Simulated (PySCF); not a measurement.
## 19F chemical shifts

[PySCF: σ from GIAO-PBE0/pcSseg-1; geometry from GFN2-xTB; non-relativistic; averaged over atoms made equivalent by symmetry, fast rotation or ring inversion; no solvent model; single conformer]

Shieldings were converted by a linear fit to measured shifts: 19F (scatter 6.0 ppm rms, 7.0 ppm with the 5 outliers that the fit left out vs CFCl3, solution or neat liquid, with a term for F on sp3 carbon). A few per cent of atoms miss by over 2 rms, more outside the fitted compound classes.

(1) Give the 19F shifts of `CO[SiH2]O/C(=C/F)OC`.

(2) Match the shifts -113.1, -138.4, -148.3, -188.4, -206.2, -217.0 ppm to `C[C@@]1(OCF)CO[SiH2]O1`, `CO[Si@@H](O)CO/C=C/F`, `F[C@H]1CO[C@@H](O[SiH3])OC1`, `OC[C@@H]1O[C@@H](F)CO[SiH2]1`, `CO[C@@]1(O[SiH2]O)C[C@H]1F`, `N[SiH2][SiH2]C(F)(F)C1CCC1`.

Results:

(1) 
| compound | environment | δ (ppm) |
| --- | --- | --- |
| CO[SiH2]O/C(=C/F)OC | vinylic fluorine | -217.8 |

(2) -113.1: N[SiH2][SiH2]C(F)(F)C1CCC1 (fluorine of a CF2 group); -138.4: OC[C@@H]1O[C@@H](F)CO[SiH2]1 (fluorine on an sp3 carbon); -148.3: C[C@@]1(OCF)CO[SiH2]O1 (fluorine on an sp3 carbon); -188.4: CO[Si@@H](O)CO/C=C/F (vinylic fluorine); -206.2: F[C@H]1CO[C@@H](O[SiH3])OC1 (fluorine on an sp3 carbon); -217.0: CO[C@@]1(O[SiH2]O)C[C@H]1F (fluorine on an sp3 carbon).

Timing: 7 timed runs behind this (PBE0/pcSseg-1 NMR shielding; inputs of 18 to 23 atoms) took 43 to 81 s of wall time each (median 57 s), on one thread of various Arm Neoverse processors. The hosts were shared, so the times are rough.
